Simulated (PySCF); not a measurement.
C₂H₅BBrP.
Bonds: C1–C2 (double), C2–B3, B3–P4, B3–Br5. Hydrogens: H6, H7 on C1; H8 on C2; H9, H10 on P4.

Level of theory: PySCF, PBE0-D3(BJ)/def2-SVP geometry optimisation, gas phase.

Problem. Give the optimised bond lengths and angles.

Solution. 
| bond | length (Å) | order |
| --- | --- | --- |
| C1=C2 | 1.343 | double |
| C2–B3 | 1.547 | single |
| B3–P4 | 1.899 | single |
| B3–Br5 | 1.927 | single |
| C1–H6 | 1.095 | single |
| C1–H7 | 1.096 | single |
| C2–H8 | 1.098 | single |
| P4–H9, P4–H10 | 1.422 | single |

Bonds in one row agree within 0.01 Å and their mean is given. Orders are formal, as drawn. A selection of angles:
| angle | degrees |
| --- | --- |
| C2–C1–H6 | 122.3 |
| C2–C1–H7 | 121.0 |
| H6–C1–H7 | 116.8 |
| C1–C2–B3 | 124.3 |
| C1–C2–H8 | 117.6 |
| B3–C2–H8 | 118.0 |
| C2–B3–P4 | 121.2 |
| C2–B3–Br5 | 120.7 |
| P4–B3–Br5 | 117.8 |
| B3–P4–H9 | 100.9 |
| B3–P4–H10 | 99.4 |
| H9–P4–H10 | 98.3 |

Torsions: C1–C2–B3–P4 -178° (antiperiplanar). The mirror-image conformer, all signs reversed, is as good.

B3 (three-coordinate boron) is planar (angles 121.2°, 120.7° and 117.8°, sum 359.6°, 0.06 Å off the plane of its three neighbours). Of the pairs four or more bonds apart, Br5···H7 is among the closest relative to their van der Waals radii: 2.87 Å, 94 % of the sum of Bondi's values. P4 (three-coordinate phosphorus) is pyramidal (angles 100.9°, 99.4° and 98.3°, sum 298.6°, 0.73 Å off the plane of its three neighbours).

Not checked by PBE0-D3(BJ)/def2-SVP frequencies. The numbers are those of one conformer (C1–C2–B3–P4 -178°, C2–B3–P4–H -144° and -44°).

Timing: the PBE0-D3(BJ)/def2-SVP geometry optimisation behind this (10 atoms in its input) needed 21 s (wall time) on one thread of AMD EPYC 9R45, with a peak memory of 0.51 GiB. The host was shared with other jobs, which can slow a run.
